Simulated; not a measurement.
Values are calculated unless marked as measured or tabulated.
All-electron atom: the bohrium ion Bh+ in [Rn] 5f14 6d4 7s2 (the NIST ground configuration). Code: a radial shooting solver on a logarithmic mesh with Libxc functionals. Model: scalar-relativistic Kohn-Sham, PBE, spin-unpolarised, spherical densities, finite nucleus; Fermi nuclear charge, rms radius 5.97 fm (estimated from 0.836 A^(1/3) + 0.57 fm); hard spherical wall at 2.5 bohr.

Normalised radial functions P(r) = r R(r), r in bohr:

```
   r/bohr * 6s, o 6d, + 7s (the largest magnitude, 1.18, reaches the edge; | marks zero, & curves that meet)
 0.002088                             o  +*
 0.003139                             o  +*
 0.004759                             o  +*
 0.007157                             o +*
  0.01076                             &
  0.01618                          *+ |o
  0.02434                        *+   | o
   0.0366                         *+  |  o
  0.05504                             | &  o
  0.08277                             |    o+ *
   0.1245                             &*
   0.1872                  *  +o      |
   0.2815                         o   |&
   0.4267                             |        o +   *
   0.6417                     &       |       o
   0.9649  *            +  o          |
    1.451      o      *               |               +
    2.182                  o       *  |               +
```

6s: eigenvalue -80.123 eV, 5 radial nodes at r = 0.0113, 0.0488, 0.127, 0.276, 0.579 bohr, <r> = 1.06 bohr, 90 % of the charge inside 1.51 bohr. 6d: eigenvalue 20.298 eV, 3 radial nodes at r = 0.126, 0.324, 0.782 bohr, <r> = 1.47 bohr, 90 % of the charge inside 1.97 bohr. 7s: eigenvalue 40.669 eV, 6 radial nodes at r = 0.0113, 0.0488, 0.126, 0.273, 0.557, 1.19 bohr, <r> = 1.58 bohr, 90 % of the charge inside 2.11 bohr.

Cost: the calculation behind this took 0.18 s (wall time) on one thread (processor not recorded).
